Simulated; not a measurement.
Reactions of C$_{7}$H$_{13}$BO$_{2}$, SMILES `CC1=CC(C)=[O+][B-](C)(C)O1`.

Computed with an electronic-structure code on PBE0-D4/def2-TZVP structures; ΔE is electronic, products minus reactants. CBS: MP2 limit from def2 TZ/QZ plus the TZ coupled-cluster correction, frozen cores. This one scheme is used for every species, atoms too. For atomizations the MP2-based limit and the directly extrapolated one differ by several kJ/mol either way, and by 10 to 25 for some Ge, Se and Sn compounds, so smaller differences from it don't rank the levels. Functionals use def2-TZVPP. Open shells (•) are unrestricted, without spin–orbit coupling. Spin–orbit coupling would lower the free atoms: a little for B, C, O. Elements past krypton have def2 core potentials. Bonds to Ga, Ge, Mo are less sure, by a few kJ/mol each and by 10 to 20 or more in all where they break to atoms, as the def2 sets lack core-valence functions. Scalar relativity is left out up to krypton. One conformer a species, not always the lowest.

```
                                                                                                                 reaction  ωB97X-V (eV)  r2SCAN-D4 (eV)  CCSD/CBS(def2) (eV)  B2PLYP (eV)
`CC1=CC(C)=[O+][B-](C)(C)O1` + `[NH]=[Mo](=[NH])([OH])[F]` → `CC1=CC(C)=[O+][B-](C)(F)O1` + `[CH3][Mo](=[NH])(=[NH])[OH]`         -0.21           -0.19                -0.36        -0.27
                                      `CC1=CC(C)=[O+][B-](C)(C)O1` + `OB(O)Cl` → `CC1=CC(C)=[O+][B-](O)(Cl)O1` + `CB(C)O`          0.15            0.16                 0.15         0.16
          `CC1=CC(C)=[O+][B-](C)(C)O1` + `[CH3][Al]([F])[GeH3]` → `C[B](C)[GeH3]` + `CC1=CC(C)=[O+][Al-]([CH3])([F])[O]1`         -0.83           -0.87                -0.91        -0.87
                                                  `CC1=CC(C)=[O+][B-](C)(C)O1` + H₂O → `CC1=CC(C)=[O+][B-](C)(O)O1` + CH₄         -1.09           -1.13                -1.04        -1.14
                  `CC1=CC(C)=[O+][B-](C)(C)O1` + `O[CH2][Ga]([F])[Cl]` → `CB(C)CO` + `CC1=CC(C)=[O+][Ga-]([F])([Cl])[O]1`         -0.38           -0.37                -0.42        -0.38
                   `CC1=CC(C)=[O+][B-](C)(C)O1` + `[OH][Al]([Cl])[Cl]` → `CC1=CC(C)=[O+][Al-]([Cl])([Cl])[O]1` + `CB(C)O`         -1.40           -1.42                -1.43        -1.42
        `CC1=CC(C)=[O+][B-](C)(C)O1` + `[CH3][Al]([OH])[SiH2]F` → `CB(C)[SiH2]F` + `CC1=CC(C)=[O+][Al-]([CH3])([OH])[O]1`         -0.89           -0.94                -0.96        -0.93
                          `CC1=CC(C)=[O+][B-](C)(C)O1` + `C[B](F)[AlH2]` → `C[B](C)[AlH2]` + `CC1=CC(C)=[O+][B-](C)(F)O1`         -0.10           -0.15                -0.11        -0.11
                                                  `CC1=CC(C)=[O+][B-](C)(C)O1` + H–F → `CC1=CC(C)=[O+][B-](C)(F)O1` + CH₄         -1.67           -1.72                -1.60        -1.73
                                                                  `CC1=CC(C)=[O+][B-](C)(C)O1` → B• + 7 C• + 13 H• + 2 O•        102.65          103.28               100.65       101.63
```

Question: Give the CCSD(T)/CBS values in the same order. (An estimate is asked.)

Answer: The calculation gave: -0.32, 0.17, -0.84, -1.03, -0.35, -1.37, -0.89, -0.09, -1.56, 102.25 eV.

Largest T1 diagnostic: 0.022, for `[NH]=[Mo](=[NH])([OH])[F]`.

Wall times of runs on species here (2 to 23 atoms): PBE0-D4/def2-TZVPP single point (24 runs), 0.15 to 10 s each on 2 to 4 threads, plus one NVIDIA H100 GPU for 8 of the runs; r2SCAN-D4/def2-TZVPP single point (24 runs), 0.45 to 17 s each on 2 to 4 threads, plus one NVIDIA H100 GPU for 8 of the runs; wB97X-V/def2-TZVPP single point (24 runs), 0.4 to 28 s each on 2 to 4 threads, plus one NVIDIA H100 GPU for 8 of the runs; PBE0-D4/def2-TZVP relaxation (24 runs), 0.76 s to 3.9 min each on 2 to 4 threads, plus one NVIDIA H100 GPU for 8 of the runs; CCSD(T)/def2-TZVPP single point (24 runs), 0.25 s to 9.5 min each on 2 to 4 threads, plus one NVIDIA H100 GPU for 8 of the runs; PBE0-D4/def2-TZVP vibrational analysis (15 runs), 0.8 s to 4.5 min each on 2 to 4 threads. They ran on various AMD EPYC, Arm Neoverse and Intel Xeon processors (where recorded). Some hosts and some GPUs were shared, so the times are rough. The program was a development build.
